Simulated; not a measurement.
Isoelectronic series with 69 electrons, all held in the configuration [Xe] 4f13 6s2, which need not be the ground one along the series. All-electron calculation, scalar-relativistic Kohn-Sham, BLYP, spin-polarised, spherical densities, finite nucleus; open shells are filled with parallel spins first (spin-orbit coupling, left out, can overturn this in heavy ions); Fermi nuclear charge, rms radius of each element as measured or else 0.836 A^(1/3) + 0.57 fm. Program: a radial shooting solver on a logarithmic mesh with Libxc functionals. Total energies (hartree) and orbital eigenvalues (hartree):

ion    E (hartree)    4f down      4f up    6s down
Tm     -13566.8889   -0.09147   -0.11937   -0.13793
Hf3+   -15074.5155   -2.16373   -2.19759   -1.09081
Re6+   -16679.7327   -5.13971   -5.17899   -2.46557
Pt9+   -18384.4965   -8.84021   -8.88453   -4.19492
Tl12+  -20191.4538  -13.20154  -13.25067   -6.25760
Po15+  -22103.5861  -18.19023  -18.24400   -8.64522
Fr18+  -24124.3095  -23.78608  -23.84438  -11.35552
Th21+  -26257.7927  -29.97582  -30.03854  -14.39015
Np24+  -28509.0767  -36.75010  -36.81719  -17.75367
Cm27+  -30882.3217  -44.10235  -44.17376  -21.45218
Es30+  -33384.0874  -52.02735  -52.10301  -25.49467
No33+  -36020.7883  -60.52113  -60.60102  -29.89168
Db36+  -38800.0306  -69.58046  -69.66454  -34.65602
Hs39+  -41731.8618  -79.20241  -79.29065  -39.80386
Rg42+  -44824.0390  -89.38513  -89.47752  -45.35113
Fl45+  -48090.7348  -100.1261  -100.2226  -51.32053
Ts48+  -51546.4646  -111.4234  -111.5240  -57.73707

4f down drops below 6s down between Tm and Hf3+.

Time and hardware: 17 timed runs behind this needed 0.26 to 0.64 s of wall time each (median 0.27 s), on one thread (processor not recorded).
